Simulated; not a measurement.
The same path of Cl2Zn + H3Si (7 atoms, charge 0, multiplicity 2) was run twice with different band settings. Lost on the way: Zn1–Cl2. Made: Cl2–Si4.

Level of theory: UKS PBE0-D4/def2-SVP.

Relaxed end points:

```xyz
7
Properties=species:S:1:pos:R:3
Zn 0.000 0.000 -0.422
Cl 0.000 0.000 1.680
Cl 0.000 0.000 -2.519
Si 0.000 0.000 5.320
H -0.769 -1.197 5.778
H 1.421 -0.067 5.778
H -0.652 1.264 5.778
```

```xyz
7
Properties=species:S:1:pos:R:3
Zn 0.000 0.000 -0.464
Cl 0.000 0.000 2.953
Cl 0.000 0.000 -2.633
Si 0.000 0.000 5.032
H -0.763 -1.188 5.502
H 1.410 -0.067 5.502
H -0.647 1.254 5.502
```

Common settings: movable images 7; climbing image yes; spring 5.0 eV/Å²; optimiser quadratic models (default); force threshold 0.05 eV/Å; iteration limit 60; end points relaxed.

| run | start path |
| --- | --- |
| 1 | through a guess of the saddle point |
| 2 | straight line |

Q: What does each run give, and how far can it be trusted?

A: Run 1: converged after 6 iterations, highest image 0.243 eV above the first end. A vibrational analysis at the climbing image gives one clearly imaginary mode, 258i cm⁻¹: a first-order saddle point.
Run 2: converged after 9 iterations, highest image 0.243 eV above the first end. Another band between the same ends (7 images) ends at a top of the same energy, where a vibrational analysis finds 1 clearly imaginary mode.

Wall times: PBE0-D4/def2-SVP relaxation (2 runs, 7 atoms), 11 to 13 s each; PBE0-D4/def2-SVP vibrational analysis, 35 s; PBE0-D4/def2-SVP path search (2 runs, 7 atoms), 1.8 to 2.7 min each. They ran on 4 threads of Arm Neoverse V2. This isn't a like-for-like benchmark. The hosts were shared with other jobs. The program was a development build.
